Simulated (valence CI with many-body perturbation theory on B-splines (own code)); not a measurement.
Values are calculated unless marked as measured or tabulated.
**Sensitivity of CI+MBPT for Mc¹⁰¹⁺**

Level of theory: valence CI with perturbative core correlation (CI+MBPT): four valence electrons over a frozen Dirac-Fock core [Ne], a basis of 6 s, 6 p, 5 d, 3 f, 1 g functions for each j, with the one-electron correlation potential Σ1, the two-electron term Σ2, the three-electron term Σ3, Breit, model QED; selected CI, second order for the rest, scaled by the run's own slope (own B-spline code, finite nucleus).

The last digits are not significant, and no measured levels were compared; by estimate large intervals hold to a few tenths of a per cent, small ones and those within an open d or f shell to about a per cent. The start configuration was taken from a lighter ion of the sequence.

The reference run has the lowest level (3s^2 3p1/2^2) J=0 and an ionisation energy of 20866.1 eV. Its largest variational space holds 9998 state functions.

Levels are named by their leading jj configuration (3d3/2^4 stands for four electrons in 3d with j = 3/2), which in mixed levels can hold well under half, so a name can repeat and another be missing.

Changed runs:
A. highest l with Σ1, explicit Σ2 and valence Breit (higher l get mean screening factors) 3 → 1
B. shift of the energy in Σ1 (hartree) 0 → -183.75
C. Breit term on → off
D. start configuration 3s2 3p2 → 3s4 (bad on purpose)

Excitation energies of the reference run in × 10³ cm⁻¹, and shifts in cm⁻¹:

```tsv
Level	Reference	A	B	C
(3s^2 3p1/2 3p3/2) J=1	28106	-402	-816	+323442
(3s^2 3p1/2 3p3/2) J=2	28209	-243	-814	+340752
(3s 3p1/2^2 3p3/2) J=2	30796	-2922	-374	+136451
(3s 3p1/2^2 3p3/2) J=1	31108	-29614	-445	+161687
(3s^2 3p1/2 3d3/2) J=2	31212	-70326	-659	+337939
(3s^2 3p1/2 3d3/2) J=1	31995	-68171	-591	+277559
(3s 3p1/2^2 3d3/2) J=1	33986	-96669	-217	+107467
(3s 3p1/2^2 3d3/2) J=2	34104	-81386	-217	+123420
(3s^2 3p1/2 3d5/2) J=2	36467	-98589	-933	+403371
(3s^2 3p1/2 3d5/2) J=3	36511	-71021	-934	+432339
(3s 3p1/2^2 3d5/2) J=3	39168	-75031	-485	+218632
(3s 3p1/2^2 3d5/2) J=2	39396	-91714	-485	+203166
Ionisation energy (eV)	20866.1	-0.11	-0.25	+62.1
```

Run D: It gave no result: a shell was given more electrons than it holds. The program said: "a valence shell holds more than 4l+2 electrons".

Cost: 4 of the runs behind this took 9.4 to 16 s of wall time each, on one thread of Intel Xeon Platinum 8375C (Ice Lake). The hosts were shared, so the times are rough.
